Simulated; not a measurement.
H5NSSi2, SMILES `N[SiH]1[SiH2]S1`. Total charge 0; spin multiplicity 1.

Cartesian coordinates in Å:
```
N 1.5569 0.9874 0.0123
Si 0.4985 -0.2786 -0.4110
Si -1.4567 -0.6894 0.6045
S -1.3815 0.0952 -1.4060
H 1.2259 1.8009 0.5047
H 2.3430 1.2033 -0.5797
H 1.3084 -1.3248 -1.0720
H -2.0639 -2.0365 0.7392
H -2.0305 0.2424 1.6080
```

**Question.** List the harmonic frequencies (cm⁻¹, unscaled) at PBE0-D4/def2-TZVP. (An estimate is asked.)

**Answer.** The program gave: 145, 215, 241, 379, 382, 438, 483, 569, 588, 608, 701, 758, 889, 922, 950, 1577, 2220, 2233, 2253, 3601, 3700.

**Question.** Is this a minimum?

**Answer.** Yes, all 21 modes are real.

**Question.** Give the ideal-gas thermochemistry at 298.15 K and 1 bar (rigid rotor, harmonic oscillator; point group C1, symmetry number 1).

**Answer.** Zero-point energy 142.7 kJ/mol; H(298) − E = 162.3 kJ/mol; entropy 331.6 J/(mol·K), of which translation 167.2, rotation 112.1, vibration 52.3; G(298) − E = 63.5 kJ/mol.

Wall times of runs on this molecule (9 atoms): PBE0-D4/def2-TZVP relaxation, 34 s; PBE0-D4/def2-TZVP vibrational analysis, 2.4 min. They ran on 2 threads of Arm Neoverse V2. The hosts were shared with other jobs. The program was a development build.
